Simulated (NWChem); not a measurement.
# AlH$_{4}$OF; SMILES of its parts O.[F][AlH2]

```xyz
7

Al     0.6919    -0.2164     0.0369
H      1.4507    -0.3227     1.4251
H      1.4313     0.0449    -1.3524
F     -0.7703    -1.0812    -0.0669
O     -0.4366     1.4502     0.1347
H     -1.3158     1.0369     0.0806
H     -0.3616     2.0484    -0.6210
```
Atoms are numbered in this order, from 1.

All runs: NWChem. Pople sets run with spherical d functions. Structure relaxed at the PBE0/def2-SVP level. Atomic charges in e: unrestrained fits to the electrostatic potential beside Mulliken populations; buried atoms are poorly determined by the fit.

For level Hartree-Fock/6-31G*:

Mulliken Al1: 0.95
Mulliken F4: -0.64
ESP O5: -0.70
Mulliken O5: -0.92

Problem. What are these values for level B3LYP/def2-SVP?

Solution. 
| Property | Result |
|---|---|
| Mulliken Al1 | 0.71 |
| Mulliken F4 | -0.44 |
| ESP O5 | -0.60 |
| Mulliken O5 | -0.22 |
